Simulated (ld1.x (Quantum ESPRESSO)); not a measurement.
## Pd: PAW pseudisation with PBEsol, fully relativistic reference atom.

Input for ld1.x (Quantum ESPRESSO) 7.5:

```
&input
   title='Pd', zed=46., rel=2, dft='PBESOL', iswitch=3,
   config='[Kr] 4d9.5 5s0 5p0', rel_dist='average',
   nld=5, rlderiv=2.45, eminld=-6.0, emaxld=5.0, deld=0.02
 /
 &inputp
   pseudotype=3, lpaw=.true., tm=.true., lloc=-2, rcloc=1.75,
   nlcc=.false.,
   which_augfun='BESSEL', rmatch_augfun=1.65,
   file_pseudopw='Pd.UPF', file_wfcaegen='ae.wfc', file_wfcncgen='nc.wfc', file_beta='beta', file_chi='chi', file_wfcusgen='us.wfc'
 /
6
5S  1  0   0.00   0.00  1.65  2.25  0.0
5S  1  0   0.00  -0.15  1.65  2.25  0.0
4P  2  1   6.00   0.00  1.70  2.05  0.0
5P  3  1   0.00   0.00  1.70  2.05  0.0
4D  3  2   9.50   0.00  1.90  2.10  0.0
4D  3  2   0.00   3.00  1.90  2.10  0.0
 &test
   configts(1)='4p6 4d9.5 5s0 5p0'
 /
```

Command:

```bash
ld1.x < Pd.in > Pd.out
```

The program printed (shortened: banner, matrices, multipoles, cross overlaps and the repeated all-electron block are left out):

```
Program LD1 v.7.5
     --------------------------- All-electron run ----------------------------

     Pd
     dirac relativistic calculation

     atomic number is 46.00
     dft =PBESOL   lsd =0 sic =0 latt =0  beta=0.20 tr2=1.0E-14
     Exchange-correlation= PBESOL
                           (   1   4  10   8   0   0   0)
     mesh =1235 r(mesh) =  99.12271 a.u. xmin = -7.00 dx = 0.01250
     1 Ry =  13.60569312 eV, c = 137.03599908

     n l j   nl                  e(Ry)          e(Ha)          e(eV)
     Spin orbit split results
     1 0 0.5 1S 1( 2.00)     -1774.5660      -887.2830    -24144.2003
     2 0 0.5 2S 1( 2.00)      -259.3698      -129.6849     -3528.9062
     2 1 0.5 2P 1( 2.00)      -240.6460      -120.3230     -3274.1555
     2 1 1.5 2P 1( 4.00)      -228.9404      -114.4702     -3114.8931
     3 0 0.5 3S 1( 2.00)       -47.0611       -23.5305      -640.2984
     3 1 0.5 3P 1( 2.00)       -39.6717       -19.8358      -539.7606
     3 1 1.5 3P 1( 4.00)       -37.6313       -18.8156      -511.9995
     4 0 0.5 4S 1( 2.00)        -6.6519        -3.3260       -90.5043
     4 1 0.5 4P 1( 2.00)        -4.3704        -2.1852       -59.4622
     4 1 1.5 4P 1( 4.00)        -4.0428        -2.0214       -55.0045
     3 2 1.5 3D 1( 4.00)       -24.5362       -12.2681      -333.8317
     3 2 2.5 3D 1( 6.00)       -24.1292       -12.0646      -328.2945
     4 2 1.5 4D 1( 3.80)        -0.6830        -0.3415        -9.2932
     4 2 2.5 4D 1( 5.70)        -0.6494        -0.3247        -8.8350
     5 0 0.5 5S 1( 0.00)        -0.5091        -0.2545        -6.9266
     5 1 0.5 5P 1( 0.00)        -0.2188        -0.1094        -2.9772
     5 1 1.5 5P 1( 0.00)        -0.2068        -0.1034        -2.8133
     Averaged results
     1 0     1S 1( 2.00)     -1774.5660      -887.2830    -24144.2003
     2 0     2S 1( 2.00)      -259.3698      -129.6849     -3528.9062
     2 1     2P 1( 6.00)      -232.8423      -116.4211     -3167.9806
     3 0     3S 1( 2.00)       -47.0611       -23.5305      -640.2984
     3 1     3P 1( 6.00)       -38.3114       -19.1557      -521.2532
     4 0     4S 1( 2.00)        -6.6519        -3.3260       -90.5043
     4 1     4P 1( 6.00)        -4.1520        -2.0760       -56.4904
     3 2     3D 1(10.00)       -24.2920       -12.1460      -330.5094
     4 2     4D 1( 9.50)        -0.6628        -0.3314        -9.0182
     5 0     5S 1( 0.00)        -0.5091        -0.2545        -6.9266
     5 1     5P 1( 0.00)        -0.2108        -0.1054        -2.8680

     final scf error:  2.8E-15 reached in  27 iterations

     Etot =  -10088.726493 Ry,   -5044.363247 Ha, -137264.116667 eV

     Ekin =   10537.051140 Ry,    5268.525570 Ha,  143363.884227 eV
     Encl =  -24443.934548 Ry,  -12221.967274 Ha, -332576.672175 eV
     Eh   =    4101.343985 Ry,    2050.671992 Ha,   55801.627650 eV
     Exc  =    -283.187070 Ry,    -141.593535 Ha,   -3852.956369 eV

     normalization and overlap integrals

     s(1S/1S) =  1.000000  <r> =   0.0319  <r2> =    0.0014  r(max) =   0.0207
     s(2S/2S) =  1.000000  <r> =   0.1380  <r2> =    0.0225  r(max) =   0.1175
     s(2P/2P) =  1.000000  <r> =   0.1172  <r2> =    0.0169  r(max) =   0.0904
     s(2P/2P) =  1.000000  <r> =   0.1221  <r2> =    0.0182  r(max) =   0.0950
     s(3S/3S) =  1.000000  <r> =   0.3793  <r2> =    0.1648  r(max) =   0.3401
     s(3P/3P) =  1.000000  <r> =   0.3714  <r2> =    0.1605  r(max) =   0.3275
     s(3P/3P) =  1.000000  <r> =   0.3822  <r2> =    0.1698  r(max) =   0.3401
     s(4S/4S) =  1.000000  <r> =   0.9462  <r2> =    1.0161  r(max) =   0.8469
     s(4P/4P) =  1.000000  <r> =   1.0212  <r2> =    1.1977  r(max) =   0.8903
     s(4P/4P) =  1.000000  <r> =   1.0534  <r2> =    1.2752  r(max) =   0.9129
     s(3D/3D) =  1.000000  <r> =   0.3557  <r2> =    0.1511  r(max) =   0.2819
     s(3D/3D) =  1.000000  <r> =   0.3592  <r2> =    0.1540  r(max) =   0.2819
     s(4D/4D) =  1.000000  <r> =   1.5013  <r2> =    2.8075  r(max) =   1.0875
     s(4D/4D) =  1.000000  <r> =   1.5284  <r2> =    2.9173  r(max) =   1.1012
     s(5S/5S) =  1.000000  <r> =   3.0930  <r2> =   11.0247  r(max) =   2.5443
     s(5P/5P) =  1.000000  <r> =   4.3322  <r2> =   22.0565  r(max) =   3.3918
     s(5P/5P) =  1.000000  <r> =   4.4935  <r2> =   23.7033  r(max) =   3.5214

     ------------------------ End of All-electron run ------------------------

     --------------------- Generating PAW atomic setup --------------------

      Generating local potential from pseudized AE potential:
      Matching radius rcloc =   1.7500
      Enforcing V''(0)=0 (lloc=-2)

      Local pseudo, rcloc= 1.771 Estimated cut-off energy=    10.42 Ry

      Computing core charge for PAW:

       r > 0.64 : true rho core
       r < 0.64 : rho core = a sin(br)/r    a=  33.51  b=   4.13

      Integrated core pseudo-charge :   8.17

     Fully relativistic calculation: |psi|^2

     Wfc 5S LC norm =  0.99996135 SC norm =  0.00003588 missing  0.00000277
     Speed at rcutus      0.576 a.u.,  v/c =  0.004203,  (v/c)^2 =  0.00001767

     Wfc 4P LC norm =  0.99964801 SC norm =  0.00035196 missing  0.00000002
     Speed at rcutus      0.373 a.u.,  v/c =  0.002723,  (v/c)^2 = -0.00000741

     Wfc 4P LC norm =  0.99966621 SC norm =  0.00033371 missing  0.00000008
     Speed at rcutus      0.388 a.u.,  v/c =  0.002832,  (v/c)^2 = -0.00000802

     Wfc 5P LC norm =  0.99998165 SC norm =  0.00001785 missing  0.00000049
     Speed at rcutus      0.421 a.u.,  v/c =  0.003073,  (v/c)^2 =  0.00000944

     Wfc 5P LC norm =  0.99998303 SC norm =  0.00001333 missing  0.00000364
     Speed at rcutus      0.386 a.u.,  v/c =  0.002817,  (v/c)^2 =  0.00000794

     Wfc 4D LC norm =  0.99981805 SC norm =  0.00018192 missing  0.00000003
     Speed at rcutus      0.488 a.u.,  v/c =  0.003562,  (v/c)^2 =  0.00001269

     Wfc 4D LC norm =  0.99982330 SC norm =  0.00017457 missing  0.00000213
     Speed at rcutus      0.504 a.u.,  v/c =  0.003681,  (v/c)^2 =  0.00001355
      Wfc-us  5S rcutus= 2.274  Estimated cut-off energy=     8.26 Ry
      Wfc-us  5S rcutus= 2.274  Estimated cut-off energy=     8.70 Ry
      Wfc-us  4P rcutus= 2.057  Estimated cut-off energy=    20.95 Ry
      Wfc-us  4P rcutus= 2.057  Estimated cut-off energy=    20.82 Ry
      Wfc-us  5P rcutus= 2.057  Estimated cut-off energy=    39.29 Ry
      Wfc-us  5P rcutus= 2.057  Estimated cut-off energy=    39.08 Ry
      Wfc-us  4D rcutus= 2.109  Estimated cut-off energy=    26.38 Ry
      Wfc-us  4D rcutus= 2.109  Estimated cut-off energy=    26.34 Ry
      Wfc-us  4D rcutus= 2.109  Estimated cut-off energy=    23.47 Ry
      Wfc-us  4D rcutus= 2.109  Estimated cut-off energy=    23.37 Ry

     Required augmentation: BESSEL   radius:    1.650000
     Suggested rho cutoff for augmentation:  35.88 Ry

     Estimated PAW energy = -446.562502 Ryd

     ------------------- End of pseudopotential generation -------------------

     Computing logarithmic derivative in   2.43544
     Computing logarithmic derivative in   2.43544
     Computing the partial wave expansion
     R is outside the sphere for l=    0 j= 0.50
     R is outside the sphere for l=    0 j= 0.50
     R is outside the sphere for l=    1 j= 0.50
     R is outside the sphere for l=    1 j= 0.50
     R is outside the sphere for l=    1 j= 1.50
     R is outside the sphere for l=    1 j= 1.50
     R is outside the sphere for l=    2 j= 1.50
     R is outside the sphere for l=    2 j= 1.50
     R is outside the sphere for l=    2 j= 2.50
     R is outside the sphere for l=    2 j= 2.50

     ---------------------- Testing the pseudopotential ----------------------

     Pd
     dirac relativistic calculation

     atomic number is 46.00   valence charge is 16.00
     dft = SLA  PW   PSX  PSC   lsd =0 sic =0 latt =0  beta=0.20 tr2=1.0E-14
     mesh =1235 r(mesh) =  99.12271 xmin = -7.00 dx = 0.01250

     n l  j  nl             e AE (Ry)       e PS (Ry)    De AE-PS (Ry)
     2 1 0.5 4P   1( 2.00)       -4.37039       -4.37039       -0.00000
     2 1 1.5 4P   1( 4.00)       -4.04276       -4.04276       -0.00000
     3 2 1.5 4D   1( 3.80)       -0.68304       -0.68303       -0.00000
     3 2 2.5 4D   1( 5.70)       -0.64936       -0.64936       -0.00000
     1 0 0.5 5S   1( 0.00)       -0.50910       -0.50909       -0.00001
     3 1 0.5 5P   1( 0.00)       -0.21882       -0.21881       -0.00001
     3 1 1.5 5P   1( 0.00)       -0.20678       -0.20677       -0.00001

     eps = 4.0E-15  iter =  4

     Etot =  -10088.726493 Ry,   -5044.363247 Ha, -137264.116667 eV
     Etotps =  -446.562480 Ry,    -223.281240 Ha,   -6075.792059 eV

     Ekin =     284.583628 Ry,     142.291814 Ha,    3871.957505 eV
     Encl =    -614.166252 Ry,    -307.083126 Ha,   -8356.157549 eV
     Ehrt =     166.207122 Ry,      83.103561 Ha,    2261.363096 eV
     Ecxc =    -283.186977 Ry,    -141.593489 Ha,   -3852.955112 eV

     ---------------------- End of pseudopotential test ----------------------
```

Generation and configuration tests took about 2.8 s on one core of a shared server CPU.

Transferability test of the new file with ld1.x, input:

```
&input
   title='Pd', zed=46., rel=2, dft='PBESOL', iswitch=2,
   config='[Kr] 4d9.5 5s0 5p0', rel_dist='average'
 /
 &test
   file_pseudo='Pd.UPF', nconf=8,
   configts(1)='4p6 4d9.5 5s0 5p0',
   configts(2)='4p6 4d10 5s0 5p0',
   configts(3)='4p6 4d9 5s0 5p0',
   configts(4)='4p6 4d8 5s0 5p0',
   configts(5)='4p6 4d8 5s1 5p0',
   configts(6)='4p6 4d6 5s0 5p0',
   configts(7)='4p6 4d7 5s0 5p0',
   configts(8)='4p6 4d9 5s0 5p1'
 /
```

```bash
ld1.x < Pd.test.in > Pd.test.out
```

Pseudopotential blocks of its output, shortened (energy terms left out; the distinct warnings before each block abridged to one line each):

```
     ---------------------- Testing the pseudopotential ----------------------

     n l  j  nl             e AE (Ry)       e PS (Ry)    De AE-PS (Ry)
     2 1 0.5 4P   1( 2.00)       -4.37039       -4.37039       -0.00000
     2 1 1.5 4P   1( 4.00)       -4.04276       -4.04276       -0.00000
     3 2 1.5 4D   1( 3.80)       -0.68304       -0.68303       -0.00000
     3 2 2.5 4D   1( 5.70)       -0.64936       -0.64936       -0.00000
     1 0 0.5 5S   1( 0.00)       -0.50910       -0.50909       -0.00001
     3 1 0.5 5P   1( 0.00)       -0.21882       -0.21881       -0.00001
     3 1 1.5 5P   1( 0.00)       -0.20678       -0.20677       -0.00001

     eps = 3.8E-15  iter =  4

     Etot =  -10088.726493 Ry,   -5044.363247 Ha, -137264.116667 eV
     Etotps =  -446.562480 Ry,    -223.281240 Ha,   -6075.792059 eV

     ---------------------- End of pseudopotential test ----------------------

          ---------------------- Testing the pseudopotential ----------------------

     n l  j  nl             e AE (Ry)       e PS (Ry)    De AE-PS (Ry)
     2 1 0.5 4P   1( 2.00)       -3.98224       -3.98209       -0.00014
     2 1 1.5 4P   1( 4.00)       -3.65531       -3.65513       -0.00018
     3 2 1.5 4D   1( 4.00)       -0.31746       -0.31719       -0.00026
     3 2 2.5 4D   1( 6.00)       -0.28541       -0.28514       -0.00026
     1 0 0.5 5S   1( 0.00)       -0.24245       -0.24244       -0.00001
     3 1 0.5 5P   1( 0.00)       -0.02081       -0.02083        0.00002
     3 1 1.5 5P   1( 0.00)       -0.01584       -0.01587        0.00003

     eps = 7.2E-15  iter = 10

     Etot =  -10088.964541 Ry,   -5044.482271 Ha, -137267.355477 eV
     Etotps =  -446.800455 Ry,    -223.400228 Ha,   -6079.029878 eV
     dEtot_ae =      -0.238048 Ry
     dEtot_ps =      -0.237975 Ry,   Delta E=      -0.000073 Ry

     ---------------------- End of pseudopotential test ----------------------

          ---------------------- Testing the pseudopotential ----------------------

     n l  j  nl             e AE (Ry)       e PS (Ry)    De AE-PS (Ry)
     2 1 0.5 4P   1( 2.00)       -4.81134       -4.81176        0.00042
     2 1 1.5 4P   1( 4.00)       -4.48248       -4.48291        0.00044
     3 2 1.5 4D   1( 3.60)       -1.09573       -1.09613        0.00040
     3 2 2.5 4D   1( 5.40)       -1.06037       -1.06077        0.00040
     1 0 0.5 5S   1( 0.00)       -0.80811       -0.80815        0.00005
     3 1 0.5 5P   1( 0.00)       -0.46341       -0.46344        0.00003
     3 1 1.5 5P   1( 0.00)       -0.44491       -0.44494        0.00003

     eps = 7.3E-16  iter =  9

     Etot =  -10088.293905 Ry,   -5044.146953 Ha, -137258.231008 eV
     Etotps =  -446.129787 Ry,    -223.064894 Ha,   -6069.904977 eV
     dEtot_ae =       0.432588 Ry
     dEtot_ps =       0.432693 Ry,   Delta E=      -0.000105 Ry

     ---------------------- End of pseudopotential test ----------------------

          Warning: n=2, l=1 expected 0 nodes, found 1
     ---------------------- Testing the pseudopotential ----------------------

     n l  j  nl             e AE (Ry)       e PS (Ry)    De AE-PS (Ry)
     2 1 0.5 4P   1( 2.00)       -5.81478       -5.81710        0.00232
     2 1 1.5 4P   1( 4.00)       -5.48191       -5.48418        0.00227
     3 2 1.5 4D   1( 3.20)       -2.03102       -2.03271        0.00169
     3 2 2.5 4D   1( 4.80)       -1.99217       -1.99384        0.00167
     1 0 0.5 5S   1( 0.00)       -1.48195       -1.48225        0.00030
     3 1 0.5 5P   1( 0.00)       -1.04481       -1.04538        0.00057
     3 1 1.5 5P   1( 0.00)       -1.01359       -1.01411        0.00052

     eps = 1.8E-15  iter =  9

     Etot =  -10086.763789 Ry,   -5043.381894 Ha, -137237.412712 eV
     Etotps =  -444.598694 Ry,    -222.299347 Ha,   -6049.073398 eV
     dEtot_ae =       1.962704 Ry
     dEtot_ps =       1.963785 Ry,   Delta E=      -0.001081 Ry

     ---------------------- End of pseudopotential test ----------------------

          ---------------------- Testing the pseudopotential ----------------------

     n l  j  nl             e AE (Ry)       e PS (Ry)    De AE-PS (Ry)
     2 1 0.5 4P   1( 2.00)       -5.11574       -5.11775        0.00201
     2 1 1.5 4P   1( 4.00)       -4.78269       -4.78461        0.00191
     3 2 1.5 4D   1( 3.20)       -1.34460       -1.34584        0.00124
     3 2 2.5 4D   1( 4.80)       -1.30669       -1.30790        0.00121
     1 0 0.5 5S   1( 1.00)       -0.91720       -0.91746        0.00026
     3 1 0.5 5P   1( 0.00)       -0.54163       -0.54195        0.00032
     3 1 1.5 5P   1( 0.00)       -0.51958       -0.51986        0.00028

     eps = 1.5E-15  iter = 10

     Etot =  -10087.959928 Ry,   -5043.979964 Ha, -137253.687021 eV
     Etotps =  -445.795128 Ry,    -222.897564 Ha,   -6065.351713 eV
     dEtot_ae =       0.766565 Ry
     dEtot_ps =       0.767351 Ry,   Delta E=      -0.000786 Ry

     ---------------------- End of pseudopotential test ----------------------

          Warning: n=1, l=0 expected 0 nodes, found 1
     ---------------------- Testing the pseudopotential ----------------------

     n l  j  nl             e AE (Ry)       e PS (Ry)    De AE-PS (Ry)
     2 1 0.5 4P   1( 2.00)       -8.17848       -8.19289        0.01442  !
     2 1 1.5 4P   1( 4.00)       -7.83213       -7.84586        0.01373  !
     3 2 1.5 4D   1( 2.40)       -4.23366       -4.24370        0.01004  !
     3 2 2.5 4D   1( 3.60)       -4.18746       -4.19733        0.00987  !
     1 0 0.5 5S   1( 0.00)       -3.06320       -3.36049        0.29728  !
     3 1 0.5 5P   1( 0.00)       -2.47294       -2.48497        0.01203  !
     3 1 1.5 5P   1( 0.00)       -2.41629       -2.42808        0.01179  !

     eps = 9.1E-15  iter = 11

     Etot =  -10080.614613 Ry,   -5040.307306 Ha, -137153.748910 eV
     Etotps =  -438.439773 Ry,    -219.219886 Ha,   -5965.277002 eV
     dEtot_ae =       8.111881 Ry
     dEtot_ps =       8.122707 Ry,   Delta E=      -0.010826 Ry

     ---------------------- End of pseudopotential test ----------------------

          ---------------------- Testing the pseudopotential ----------------------

     n l  j  nl             e AE (Ry)       e PS (Ry)    De AE-PS (Ry)
     2 1 0.5 4P   1( 2.00)       -6.94563       -6.95215        0.00653  !
     2 1 1.5 4P   1( 4.00)       -6.60685       -6.61309        0.00624  !
     3 2 1.5 4D   1( 2.80)       -3.08400       -3.08843        0.00444
     3 2 2.5 4D   1( 4.20)       -3.04153       -3.04589        0.00436
     1 0 0.5 5S   1( 0.00)       -2.23810       -2.23934        0.00123
     3 1 0.5 5P   1( 0.00)       -1.72047       -1.72368        0.00320
     3 1 1.5 5P   1( 0.00)       -1.67654       -1.67961        0.00307

     eps = 6.2E-17  iter = 10

     Etot =  -10084.239429 Ry,   -5042.119715 Ha, -137203.067055 eV
     Etotps =  -442.071472 Ry,    -221.035736 Ha,   -6014.688789 eV
     dEtot_ae =       4.487064 Ry
     dEtot_ps =       4.491007 Ry,   Delta E=      -0.003944 Ry

     ---------------------- End of pseudopotential test ----------------------

          ---------------------- Testing the pseudopotential ----------------------

     n l  j  nl             e AE (Ry)       e PS (Ry)    De AE-PS (Ry)
     2 1 0.5 4P   1( 2.00)       -4.36471       -4.36529        0.00058
     2 1 1.5 4P   1( 4.00)       -4.03543       -4.03599        0.00056
     3 2 1.5 4D   1( 3.60)       -0.64957       -0.64993        0.00037
     3 2 2.5 4D   1( 5.40)       -0.61451       -0.61487        0.00036
     1 0 0.5 5S   1( 0.00)       -0.41447       -0.41448        0.00002
     3 1 0.5 5P   1( 0.33)       -0.13148       -0.13147       -0.00001
     3 1 1.5 5P   1( 0.67)       -0.12097       -0.12096       -0.00000

     eps = 7.2E-15  iter = 14

     Etot =  -10088.574236 Ry,   -5044.287118 Ha, -137262.045103 eV
     Etotps =  -446.410120 Ry,    -223.205060 Ha,   -6073.719105 eV
     dEtot_ae =       0.152257 Ry
     dEtot_ps =       0.152359 Ry,   Delta E=      -0.000102 Ry

     ---------------------- End of pseudopotential test ----------------------
```
